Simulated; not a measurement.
This geometry of CH$_{5}$ClNSb (9 atoms, charge 0, multiplicity 1) is a first-order saddle point.

The calculation used RKS r2SCANh-D4/def2-SVP.

```xyz
9
Properties=species:S:1:pos:R:3
N -0.513 1.750 0.294
Sb 0.827 0.353 0.869
C -0.093 -1.388 -0.113
Cl 1.154 -2.670 -0.239
H -0.702 2.011 -0.663
H -1.058 2.255 0.978
H 1.845 0.563 -0.498
H -0.929 -1.781 0.478
H -0.444 -1.140 -1.123
```

Which two structures does it join? (They come from a converged band through this point; their orientation in space is the band's.)

No bond is made or broken. The height of N1 over the plane of its neighbours goes from 0.35 to -0.37 Å.

Initial state:

```xyz
9
Properties=species:S:1:pos:R:3
N -0.279 1.915 0.345
Sb 0.899 0.320 0.874
C -0.167 -1.325 -0.135
Cl 0.969 -2.706 -0.281
H -0.645 1.885 -0.604
H -1.057 2.057 0.984
H 1.897 0.508 -0.506
H -1.032 -1.660 0.450
H -0.495 -1.041 -1.143
```

Final state:

```xyz
9
Properties=species:S:1:pos:R:3
N -0.779 1.574 0.260
Sb 0.782 0.382 0.882
C -0.051 -1.390 -0.092
Cl 1.222 -2.639 -0.252
H -0.651 1.974 -0.667
H -0.947 2.342 0.905
H 1.808 0.653 -0.474
H -0.869 -1.804 0.511
H -0.428 -1.138 -1.090
```

How far does it lie above each of them?

0.048 eV above the first and 0.061 eV above the second. This is the barrier of this one path; another mechanism may lie lower.

Run time: 3.4 min on 2 threads of Intel(R) Xeon(R) Platinum 8488C (Sapphire Rapids) (shared host), peak memory 0.26 GiB.
